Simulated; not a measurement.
C₂H₇ClOSi, SMILES `CO[SiH2]CCl`. Total charge 0; spin multiplicity 1. The structure was optimised at the PBE0-D4/def2-TZVP level. It is one conformer, not always the lowest.

```xyz
12

C    -1.737    0.174   -0.856
O    -0.782   -0.826   -0.576
Si    0.820   -0.580   -0.371
C     1.231    0.090    1.337
Cl    0.514    1.716    1.545
H    -2.582   -0.294   -1.364
H    -2.090    0.643    0.065
H    -1.325    0.955   -1.506
H     1.471   -1.907   -0.508
H     1.336    0.387   -1.377
H     2.309    0.186    1.481
H     0.835   -0.544    2.131
```

Question: What is the dipole moment at ωB97M-V/def2-TZVPP? (An estimate is asked.)

Answer: the program gave: 0.48 D, with components (0.23, -0.41, -0.12) D in this frame, pointing from negative to positive charge.

Question: And with PBE, r2SCAN, B3LYP? (Estimate.)

Answer: the program gave: PBE 0.46 D, r2SCAN 0.53 D, B3LYP 0.50 D.

Question: Give the Mulliken charges with ωB97M-V, r2SCAN, PBE in def2-TZVPP. (Estimate.)

Answer: the program gave:
| atom | ωB97M-V | r2SCAN | PBE |
| --- | --- | --- | --- |
| C1 | -0.18 | 0.00 | -0.14 |
| O2 | -0.37 | -0.39 | -0.31 |
| Si3 | 0.38 | 0.47 | 0.39 |
| C4 | -0.28 | -0.12 | -0.19 |
| Cl5 | -0.13 | -0.18 | -0.15 |
| H6 | 0.13 | 0.06 | 0.11 |
| H7 | 0.12 | 0.07 | 0.10 |
| H8 | 0.11 | 0.06 | 0.09 |
| H9 | -0.03 | -0.08 | -0.07 |
| H10 | -0.03 | -0.08 | -0.08 |
| H11 | 0.14 | 0.09 | 0.12 |
| H12 | 0.15 | 0.10 | 0.13 |

B3LYP here is the variant with VWN-RPA as its local correlation; programs differ in this.

Wall-clock times of runs on this molecule (12 atoms): PBE0-D4/def2-TZVPP single point, 3.3 s; B97M-V/def2-TZVPP single point, 11 s; wB97M-V/def2-TZVPP single point, 12 s; PBE0-D4/def2-TZVP relaxation, 41 s; PBE0-D4/def2-TZVP vibrational analysis, 2.7 min. They ran on 4 threads of Arm Neoverse V2. The hosts were shared, so the times are rough. The program was a development build.
